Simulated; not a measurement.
**Cost against result**

Saddle point of CH5F2NSi, singlet (CH₅N ([CH3][NH2]) + SiF₂ → CH₅F₂NSi ([CH3][NH][SiH]([F])[F]); bonds formed: Si1–H4; dative contacts that become bonds: Si1–N5; bonds broken: H4–N5), PBE0-D4/def2-TZVP structure:

Si1  (-0.532, -0.146, -1.604)
F2  (0.273, -1.359, -2.284)
F3  (-1.765, -0.869, -0.865)
H4  (-0.278, 1.323, -0.964)
N5  (0.399, 0.408, -0.127)
C6  (0.186, 0.063, 1.275)
H7  (1.356, 0.677, -0.336)
H8  (-0.873, -0.144, 1.427)
H9  (0.748, -0.835, 1.548)
H10  (0.487, 0.882, 1.931)
(Å)

Barriers are electronic and count from the start structure reached by relaxing down the imaginary mode.

Program: an electronic-structure code. Basis: as named in each row. Cores are frozen in the correlated methods. B3LYP uses VWN-RPA correlation. Extrapolation: Hartree–Fock as exp(−7.88 √X), correlation as X^−2.97.

Times are rough, for one single point on 4 threads of a shared host (Intel Xeon).

The estimate by CCSD(T) at an estimated basis limit (MP2 extrapolated from triple and quadruple zeta, plus CCSD(T) − MP2 in triple zeta) is 43.07 kcal/mol.

```csv
method,basis,time (s),barrier (kcal/mol),method less estimate
HF,STO-3G,under 1,78.54,35.47
PBE-D4,STO-3G,1,39.99,-3.08
SPW92,def2-SVP,1,35.46,-7.61
B3LYP-D4,6-31G,2,57.92,14.86
PBE-D4,def2-SVP,2,38.57,-4.50
PBE0-D4,def2-SVP,2,43.83,0.76
SPW92,def2-TZVPP,3,33.29,-9.78
PBE-D4,def2-TZVPP,4,36.20,-6.86
BLYP-D4,def2-TZVPP,4,38.80,-4.26
PBE0-D4,def2-TZVPP,6,40.61,-2.45
r2SCAN-D4,def2-TZVPP,6,37.05,-6.01
B3LYP-D4,def2-TZVPP,6,42.12,-0.95
BHLYP-D4,def2-TZVPP,6,47.59,4.53
wB97M-V,def2-SVP,7,47.87,4.81
CAM-B3LYP-D4,def2-TZVPP,8,44.09,1.02
r2SCAN0-D4,def2-TZVPP,8,41.12,-1.95
CCSD(T),def2-SVP,11,49.87,6.80
B97M-V,def2-TZVPP,11,39.71,-3.36
RPA on PBE,def2-TZVPP,11,43.30,0.23
wB97X-V,def2-TZVPP,13,44.58,1.51
B2PLYP,def2-TZVPP,13,42.33,-0.73
PBE-QIDH,def2-TZVPP,13,42.90,-0.17
wB97M-V,def2-TZVPP,14,45.34,2.27
MP2,def2-QZVPP,48,41.23,-1.84
CCSD(T),def2-TZVPP,170,43.76,0.69
```

All methods are single points on the PBE0-D4 structures.

No T1 diagnostic of these runs exceeds 0.014. The restricted Hartree–Fock reference is unstable towards an unrestricted one at one or more of these structures.

Losses and insertions of silylenes and their heavier kin drive the gas-phase chemistry of silicon and germanium vapour deposition.

Labels in which every atom is bracketed show which atoms are joined, not bond orders.
